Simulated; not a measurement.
Species: the iodine ion I3+. Configuration: [Kr] 4d10 5s2 5p2.

Method: scalar-relativistic Kohn-Sham, B86b exchange with PBE correlation, spin-polarised, spherical densities, point nucleus; open shells are filled with parallel spins first (spin-orbit coupling, left out, can overturn this in heavy ions); computed with a radial shooting solver on a logarithmic mesh with Libxc functionals.

Energy parts (eV):
total: -193608.548
kinetic: 203233.870
electron-nucleus: -466848.198
Hartree: 74926.465
exchange-correlation: -4920.684

Orbitals (lengths in bohr, moments of r in powers of bohr; <r^-3> diverges for s and p1/2; r(max) is where P^2 peaks; r(90%) holds 90 % of the orbital's charge):
orbital  occ.  eigenvalue (eV)  <r^-3>   <1/r>  r(90%)   r(max)
1s up       1        -33021.79       -   56.84  0.0490  0.01754
1s down     1        -33021.71       -   56.84  0.0490  0.01754
2s up       1        -5129.474       -   13.02   0.181  0.09910
2s down     1        -5129.438       -   13.02   0.181  0.09910
2p up       3        -4607.082    5774   12.46   0.167  0.07948
2p down     3        -4607.013    5774   12.46   0.167  0.07948
3s up       1        -1061.287       -   4.669   0.461   0.2856
3s down     1        -1061.214       -   4.669   0.461   0.2856
3p up       3        -892.0131    1103   4.438   0.468   0.2794
3p down     3        -891.9292    1103   4.438   0.468   0.2794
3d up       5        -638.5717   152.0   4.200   0.453   0.2318
3d down     5        -638.4920   152.0   4.200   0.453   0.2318
4s up       1        -212.9592       -   1.887    1.07   0.6803
4s down     1        -212.7736       -   1.887    1.07   0.6804
4p up       3        -159.8907   215.5   1.728    1.16   0.7147
4p down     3        -159.6917   215.6   1.729    1.16   0.7149
4d up       5         -82.4875   22.43   1.445    1.40   0.7774
4d down     5         -82.1601   22.57   1.450    1.39   0.7772
5s up       1         -47.3049       -  0.7110    2.62    1.659
5s down     1         -45.4320       -  0.7172    2.62    1.643
5p up       2         -35.1678   28.50  0.6109    3.04    1.888
5p down     0         -33.1874   28.74  0.6111    3.06    1.877

The highest occupied level is 5p up at -35.168 eV. Summed over all electrons, <r^2> = 34.74 bohr^2, which gives a Langevin (diamagnetic) susceptibility term of -27.5 x 10^-6 cm^3/mol.

Timing: the run behind this needed 0.19 s (wall time) on one thread (processor not recorded).
